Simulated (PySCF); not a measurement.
Question: What does the PBE0-D3(BJ)/def2-SVP structure of `[SiH3][C@@H]1C=C(Cl)C1` look like in three dimensions?

Answer: 
```
atom  x, y, z in Å
Si1   -1.8340    0.1058    0.2777
C2     0.0226    0.2107    0.6227
C3     0.8260    1.0993   -0.3064
C4     1.5307    0.0641   -0.7863
Cl5    2.7460   -0.0924   -1.9799
C6     0.8777   -0.9806    0.0685
H7    -2.4704   -0.9263    1.1545
H8    -2.0467   -0.2692   -1.1541
H9    -2.4881    1.4247    0.5401
H10    0.1923    0.4039    1.6974
H11    0.8147    2.1715   -0.5078
H12    1.5309   -1.4557    0.8167
H13    0.3271   -1.7649   -0.4778
```

Orientation and origin are arbitrary. Atoms count from 1 in this order. Si1 (SiH3 silicon) is tetrahedral (angles from 108.6° to 110.4°). The C–C distances run from 1.341 Å (C3=C4, drawn double) to 1.568 Å (C2–C6, drawn single), a spread of 0.227 Å. The 4-membered ring C2–C3–C4–C6 has internal angles of 84.8° to 96.0°; it is planar, 0.01 Å rms from its mean plane, widest ring torsion 1°.

Bonds between heavy atoms (Å): Si1–C2 1.891, C2–C3 1.516, C3=C4 1.341, C4–Cl5 1.711, C4–C6 1.499, C2–C6 1.568.

Method: PBE0-D3(BJ)/def2-SVP geometry optimisation, gas phase in PySCF.

No frequency check.

Time: 78 s wall; peak memory 0.50 GiB. Hardware: an Arm Neoverse N1 with one thread, no GPU (shared host). These figures are those of the optimisation.
